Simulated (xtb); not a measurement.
1,4-dioxane (C4H8O2), SMILES C1COCCO1, here in the twist-boat conformation (no centre of inversion), not the chair that the real molecule adopts. All values are semi-empirical tight-binding results from xtb (GFN2-xTB unless named), good for trends rather than for accurate numbers. The structure is a stationary point at GFN2-xTB. Other conformers were not sampled.

Optimised geometry:

Bonded distances (Å): C1–C2 1.525, C1–O6 1.417, C1–H7 1.093, C1–H8 1.100, C2–O3 1.417, C2–H9 1.093, C2–H10 1.100, O3–C4 1.417, C4–C5 1.525, C4–H11 1.100, C4–H12 1.093, C5–O6 1.417, C5–H13 1.093, C5–H14 1.100. Bond angles (°): C2–C1–O6 111.7, C2–C1–H7 110.5, C2–C1–H8 109.4, O6–C1–H7 106.6, O6–C1–H8 109.9, H7–C1–H8 108.7, C1–C2–O3 111.7, C1–C2–H9 110.5, C1–C2–H10 109.4, O3–C2–H9 106.6, O3–C2–H10 109.9, H9–C2–H10 108.7, C2–O3–C4 113.3, O3–C4–C5 111.7, O3–C4–H11 109.9, O3–C4–H12 106.6, C5–C4–H11 109.4, C5–C4–H12 110.5, H11–C4–H12 108.7, C4–C5–O6 111.7, C4–C5–H13 110.5, C4–C5–H14 109.4, O6–C5–H13 106.6, O6–C5–H14 109.9, H13–C5–H14 108.7, C1–O6–C5 113.3.

Task: Estimate the properties. (An estimate is asked for; the answer gives what the named calculation found.)

Result: 
point group as xtb finds it: D2
orbital gap: 10.70 eV
dipole moment: 0.00 D
zero-point energy: 74.0 kcal/mol
G − E(el) at 298.15 K (modified RRHO): 56.7 kcal/mol
static polarisability (D4 model): 56.6 bohr³
solvation energy, GFN2-xTB/ALPB(water): -2.1 kcal/mol
solvation energy, GFN2-xTB/ALPB(toluene): -4.4 kcal/mol

Task: Give the IR lines (harmonic; lines under 4 % of the strongest left out, lines within 3 cm⁻¹ merged). (The exact figures need the calculation; the answer reports its results.)

Result: ν (cm⁻¹): 129 (w), 918 (w), 931 (m), 1101 (w), 1136 (s), 1191 (m), 1205 (w), 1309 (w), 2888 (vs), 2969 (w), 2976 (s) (against the strongest line: vs over 80 %, s over 45 %, m over 15 %, w over 4 %, vw less)

Task: Give the atomic charges and the Wiberg bond orders between heavy atoms. (An estimate is asked for; the answer gives what the named calculation found.)

Result: charges (e) C1 0.07, C2 0.07, O3 -0.32, C4 0.07, C5 0.07, O6 -0.32, H7 0.05, H8 0.04, H9 0.05, H10 0.04, H11 0.04, H12 0.05, H13 0.05, H14 0.04. Bond orders C1–C2 1.00, C2–O3 0.98, O3–C4 0.98, C4–C5 1.00, C1–O6 0.98, C5–O6 0.98.
